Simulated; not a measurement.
Results of a calculation; reference values are marked as such.
Neutral meitnerium inside a hard spherical wall (all orbitals vanish at R), configuration held at [Rn] 5f14 6d7 7s2 and not refilled when levels cross. Code: a radial shooting solver on a logarithmic mesh with Libxc functionals. Model: scalar-relativistic Kohn-Sham, PBE, spin-unpolarised, spherical densities, finite nucleus; Fermi nuclear charge, rms radius 6.02 fm (estimated from 0.836 A^(1/3) + 0.57 fm). Eigenvalues in eV, with the zero of energy where the potential of the charges vanishes at infinity; a dash marks a level that is unbound or too diffuse for the functional's potential to be trusted. A positive occupied level is held by the wall or, in an anion where self-interaction has pushed it up, behind a barrier. The pressure on the wall is -dE/dV.

R (bohr)  E (hartree)  kinetic (hartree)    e(6p)    e(5f)   e(7s)   e(6d)  e(7p, empty)  e(7d, empty)  pressure (GPa)
free      -43589.3279          56377.841  -50.614  -50.011  -8.090  -5.895             -             -               0
15        -43589.3279          56377.841  -50.614  -50.011  -8.090  -5.895        -1.029         1.444        < 0.0001
12        -43589.3279          56377.841  -50.613  -50.010  -8.089  -5.895        -0.995         2.092        0.000111
10        -43589.3279          56377.842  -50.606  -50.003  -8.083  -5.888        -0.896         2.976         0.00282
8         -43589.3265          56377.858  -50.526  -49.921  -8.020  -5.817        -0.512         4.937          0.0777
7         -43589.3217          56377.902  -50.340  -49.728  -7.866  -5.651         0.033         6.915           0.425
4         -43588.8107          56380.787  -44.034  -42.890  -1.074   0.237        13.018        33.927             119
3.5       -43588.1690          56383.828  -39.756  -38.027   5.045   4.735        23.254        50.716             367
2         -43566.9639          56471.357   14.486   19.887  129.78  76.443        196.08        272.32           32300

Run times: 9 timed runs behind this took 0.14 to 0.19 s of wall time each (median 0.15 s), on one thread (processor not recorded).
